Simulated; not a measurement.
Reactions of CH₄F₂OSi (`O[SiH2]C(F)F`).

Program: an electronic-structure code. Geometries: PBE0-D4/def2-TZVP. ΔE: electronic, gas phase. CCSD(T)/CBS is the MP2 limit (def2-TZVPP, def2-QZVPP) plus CCSD(T) − MP2 in def2-TZVPP, frozen cores. This one scheme is used for every species. Functionals use def2-TZVPP. B3LYP here is the variant with VWN-RPA as its local correlation; programs differ in this. Open shells (•) are unrestricted, without spin–orbit coupling. def2 core potentials past Kr. For Ge, Te outer-core shells are correlated without core-valence functions, which leaves a few kJ/mol of doubt a bond. Scalar relativity is left out up to krypton. Each species was taken in one conformer, which may not be the lowest.

```
                                                                 reaction  CCSD(T)/CBS(def2) (kJ/mol)
                            `O[SiH2]C(F)F` + CH₃NH₂ → `NCC(F)F` + silanol                         -22
`O[SiH2]C(F)F` + `CN([SiH3])[SiH3]` → `CN([SiH3])[SiH2]O` + `FC(F)[SiH3]`                         -15
  `O[SiH2]C(F)F` + `O[SiH](O)CF` → `O[SiH2]C[SiH](O)O` + trifluoromethane                           ?
`O[SiH2]C(F)F` + `S[SiH](Cl)Cl` → `O[SiH2]S[SiH](Cl)Cl` + difluoromethane                           ?
                         `O[SiH2]C(F)F` + H₂Te → `O[SiH2]C(F)[TeH]` + H–F                         -43
                                  `O[SiH2]C(F)F` → `F[CH]F`• + `O[SiH2]`•                         365
          `O[SiH2]C(F)F` + `[SiH3]P` → `O[SiH2]P[SiH3]` + difluoromethane                           ?
                                        `O[SiH2]C(F)F` → `OC(F)(F)[SiH3]`                         107
    `O[SiH2]C(F)F` + `[GeH3][O]C1CO1` → `O[SiH2][O][GeH3]` + `FC(F)C1CO1`                        -198
                                    `O[SiH2]C(F)F` → `[CH]F` + `O[SiH2]F`                         163
```

Fill in the missing values. (An estimate is asked.)

The program gave: `O[SiH2]C(F)F` + `O[SiH](O)CF` → `O[SiH2]C[SiH](O)O` + trifluoromethane: -144.7 kJ/mol; `O[SiH2]C(F)F` + `S[SiH](Cl)Cl` → `O[SiH2]S[SiH](Cl)Cl` + difluoromethane: -109.3 kJ/mol; `O[SiH2]C(F)F` + `[SiH3]P` → `O[SiH2]P[SiH3]` + difluoromethane: -59.1 kJ/mol.

Largest T1 diagnostic: 0.018, for `[CH]F`.

Wall times of runs on species here (2 to 14 atoms): PBE0-D4/def2-TZVPP single point (26 runs), 0.15 to 10 s each on 2 to 4 threads, plus one NVIDIA H100 GPU for 3 of the runs; MP2/def2-QZVPP single point (19 runs), 4.3 to 28 s each on 2 to 4 threads, plus one NVIDIA H100 GPU for 4 of the runs; CCSD(T)/def2-TZVPP single point (26 runs), 0.25 s to 4.5 min each on 2 to 4 threads, plus one NVIDIA H100 GPU for 4 of the runs; PBE0-D4/def2-TZVP vibrational analysis (16 runs), 1.2 s to 5.8 min each on 2 to 4 threads. They ran on various AMD EPYC, Arm Neoverse and Intel Xeon processors (where recorded). Some hosts and some GPUs were shared, so the times are rough. The program was a development build.
